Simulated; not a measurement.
Problem. The mean radii <r> (bohr) of the occupied orbitals of an atom or ion are listed with their occupations. All-electron calculation, scalar-relativistic Kohn-Sham, r2SCAN, spin-polarised, spherical densities, finite nucleus; meta-GGA in the generalised Kohn-Sham scheme; Fermi nuclear charge, rms radius of each element as measured or else 0.836 A^(1/3) + 0.57 fm. Program: a radial shooting solver on a logarithmic mesh with Libxc functionals.

orbital  occ.       <r>
1s up       1  0.009981
1s down     1  0.009981
2s up       1   0.04189
2s down     1   0.04189
2p up       3   0.04205
2p down     3   0.04205
3s up       1    0.1093
3s down     1    0.1093
3p up       3    0.1187
3p down     3    0.1187
3d up       5    0.1095
3d down     5    0.1095
4s up       1    0.2332
4s down     1    0.2332
4p up       3    0.2608
4p down     3    0.2608
4d up       5    0.2696
4d down     5    0.2696
4f up       7    0.2564
4f down     7    0.2564
5s up       1    0.4630
5s down     1    0.4629
5p up       3    0.5338
5p down     3    0.5337
5d up       5    0.6028
5d down     5    0.6028
6s down     1    0.9548
6s up       1    0.9547
5f up       7    0.7298
5f down     7    0.7298
6p up       3     1.204
6p down     3     1.201
7s up       1     2.542
6d up       5     1.860
6d down     5     1.835

Name the element and its charge. Open shells, if any, are filled with parallel spins first.

Solution. Z = 111, roentgenium, charge 0: Rg in [Rn] 5f14 6d10 7s1. The 1s radius gives Z: for a bare nucleus <r> = (2 gamma + 1)/(2Z) with gamma = sqrt(1 - (Z/c)^2), 0.009788 bohr for Z = 111, and screening makes it slightly larger (0.009981 here). The occupations add up to 111, and the charge is Z minus that.

Time and hardware: the calculation behind this took 0.36 s of wall time on one thread (processor not recorded).
